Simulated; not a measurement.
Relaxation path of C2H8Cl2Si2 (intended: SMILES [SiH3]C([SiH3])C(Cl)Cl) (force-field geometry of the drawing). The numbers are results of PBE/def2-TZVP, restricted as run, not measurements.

SMILES: [SiH3]C([SiH3])C(Cl)Cl
```xyz
14

Si    -0.6748     1.6222    -0.0937
C     -0.3098    -0.2048    -0.3329
Si     1.5319    -0.4173    -0.6684
C     -0.8299    -1.0469     0.8500
Cl    -0.7329    -2.7921     0.4867
Cl     0.0336    -0.7228     2.3842
H      0.0633     2.1301     1.0723
H     -2.1174     1.8090     0.1197
H     -0.2605     2.3657    -1.2928
H     -0.8499    -0.5190    -1.2510
H      1.9027     0.3636    -1.8578
H      2.3116     0.0616     0.4827
H      1.8362    -1.8348    -0.9123
H     -1.9040    -0.8146     1.0132
```
Charge 0, spin multiplicity 1.

Energy above the end point at the optimiser's evaluations (trial steps that it rejected included):

```
evaluation | kcal/mol
        1 | ############################## 2.83
        3 | ##### 0.49
        5 | ##### 0.46
        8 | ### 0.25
       10 | ## 0.20
       12 | ### 0.28
       14 | # 0.14
       16 | # 0.14
       18 | # 0.05
       21 |  0.01
       23 |  0.00
       25 |  0.00
```

Distances along the way (Å):

| evaluation | Si1–C2 | Si3–H11 | Si1–H8 |
|---|---|---|---|
| 1 | 1.88 | 1.47 | 1.47 |
| 5 | 1.91 | 1.49 | 1.50 |
| 10 | 1.91 | 1.50 | 1.50 |
| 15 | 1.91 | 1.51 | 1.50 |
| 20 | 1.91 | 1.50 | 1.50 |
| 25 | 1.91 | 1.50 | 1.50 |

Outcome: the intended bonds are there; minimum (C1).
